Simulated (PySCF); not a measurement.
C₈H₆F (doublet state).
Atom-mapped SMILES: `[F:1][C:2]1=[C:3][C@@H:4]2[C@@H:5]3[CH:6]=[CH:7][C@H:8]1[C@H:9]23` (hydrogens: H10 on C4; H11 on C5; H12 on C6; H13 on C7; H14 on C8; H15 on C9)

Geometry (GFN2-xTB, Å), atoms numbered from 1 in this order:
```
atom  x, y, z in Å
F1    -1.063    0.981   -2.519
C2    -0.226    0.705   -1.518
C3     0.966    0.152   -1.532
C4     1.518   -0.030   -0.208
C5     0.700   -0.792    0.867
C6    -0.619   -1.333    0.546
C7    -1.436   -0.371    0.096
C8    -0.694    0.918   -0.059
C9     0.600    0.707    0.740
H10    2.588   -0.043   -0.072
H11    1.293   -1.271    1.632
H12   -0.871   -2.369    0.678
H13   -2.443   -0.497   -0.258
H14   -1.243    1.843    0.095
H15    0.926    1.409    1.490
```

The hyperfine couplings belong to this conformer and change with its torsions.

The calculation used UKS B3LYP, pcH-1 on C F H, non-relativistic, mean-field spin-orbit, GIAO (PySCF 2.14.0). The structure is a single GFN2-xTB conformer in the gas phase; no vibrational or solvent corrections. Couplings are sensitive to structure, and on GFN2-xTB geometries they can be far from those on DFT ones. No stability test was run, so a lower SCF solution isn't excluded.

Principal values of hyperfine tensors in MHz (contact and dipolar terms together), for some of the nuclei:

| atom | isotope | A1 | A2 | A3 |
| --- | --- | --- | --- | --- |
| C3 | 13C | 317.10 | 333.89 | 521.64 |
| C8 | 13C | 29.04 | 29.91 | 46.97 |
| C9 | 13C | 25.69 | 26.19 | 52.79 |
| F1 | 19F | -20.29 | 21.95 | 76.32 |
| C4 | 13C | 14.41 | 17.73 | 33.78 |
| H10 | 1H | 13.00 | 14.21 | 30.36 |
| H14 | 1H | 3.86 | 6.41 | 12.50 |
| C2 | 13C | -26.99 | -9.75 | 18.83 |

Split each tensor into its isotropic and traceless parts, and turn a_iso into mT with g = 2.0022.

a_iso is a third of the trace, T = A − a_iso, and a(mT) = a(MHz)/(g × 13.996).

| atom | a_iso (MHz) | a_iso (mT) | T1 | T2 | T3 |
| --- | --- | --- | --- | --- | --- |
| C3 | 390.88 | 13.948 | -73.78 | -56.99 | 130.76 |
| C8 | 35.31 | 1.260 | -6.27 | -5.40 | 11.67 |
| C9 | 34.89 | 1.245 | -9.20 | -8.70 | 17.90 |
| F1 | 25.99 | 0.928 | -46.28 | -4.05 | 50.33 |
| C4 | 21.97 | 0.784 | -7.56 | -4.24 | 11.80 |
| H10 | 19.19 | 0.685 | -6.19 | -4.98 | 11.17 |
| H14 | 7.59 | 0.271 | -3.73 | -1.18 | 4.91 |
| C2 | -5.97 | -0.213 | -21.02 | -3.78 | 24.80 |

What spin density at the nucleus of F1 lies behind its contact coupling (g_N = 5.25774)?

a_FC = (2μ0/3) gₑ μB g_N μN ρ(0)/(2S·h) = 800.24 MHz × g_N × ρ(0)/(2S), with ρ in bohr⁻³. With a_FC = 25.99 MHz and 2S = 1, ρ(0) = 0.006178 bohr⁻³.

C7 (13C, g_N = 1.40482) isn't in the table. Its spin density at the nucleus is -0.006458 bohr⁻³. What is its contact coupling?

By the same relation, a_FC = -7.26 MHz. Its full tensor has the principal values -8.78, -6.90, -6.10 MHz.

Name the largest traceless tensor T of the table and describe it.

C3: -73.8, -57.0, 130.8 MHz, rhombic: the two smaller values differ by 13 % of the largest.

In a single crystal, with the field along each principal axis of the tensor of C3 in turn, what first-order splitting does this nucleus give (isotropic g, quadrupole terms neglected)?

2 lines (I = 1/2), spaced by |A_i|/(g × 13.996): 11.32, 11.91, 18.61 mT along the axes of A1, A2 and A3.

The run took 85 s (grids of density and orbitals included) on one thread, Arm Neoverse V2 (aarch64), shared host with 96 logical CPUs at a one-minute load of 64, and the process peaked at 0.98 GiB of memory.
